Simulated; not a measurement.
Values are calculated unless marked as measured or tabulated.
Correlation energies from several functionals, in hartree. Species: Cn [Rn] 5f14 6d10 7s2; In+ [Kr] 4d10 5s2; At5+ [Hg]; Am+ [Rn] 5f7 7s1. Code: a radial shooting solver on a logarithmic mesh with Libxc functionals. Model: non-relativistic Kohn-Sham, exchange-only PBE, spin-polarised, spherical densities, point nucleus. Every spin shell is full or empty, so the densities are truly spherical. Functionals are evaluated on that one density, not self-consistently.

functional	Cn	In+	At5+	Am+
PW92	-12.201	-4.6134	-8.6382	-9.9770
PZ	-12.219	-4.6117	-8.6472	-9.9805
Chachiyo	-12.082	-4.5525	-8.5492	-9.8664
PBE	-7.4168	-2.5661	-5.0682	-5.9471
PBEsol	-8.2388	-2.9054	-5.6680	-6.6361
LYP	-6.2556	-2.4514	-4.4538	-5.1298
PW91	-7.9212	-2.7734	-5.4438	-6.3704
revTPSS	-7.4641	-2.6003	-5.1047	-5.9880
SCAN	-7.4727	-2.5678	-5.0899	-6.0108
r2SCAN	-7.4727	-2.5833	-5.1059	-6.0223
B95	-9.2825	-3.1288	-6.3500	-7.4304
Tao-Mo	-7.2883	-2.4793	-4.9610	-5.8317

Time and hardware: 4 timed runs behind this took 0.31 to 0.53 s of wall time each, on one thread (processor not recorded).
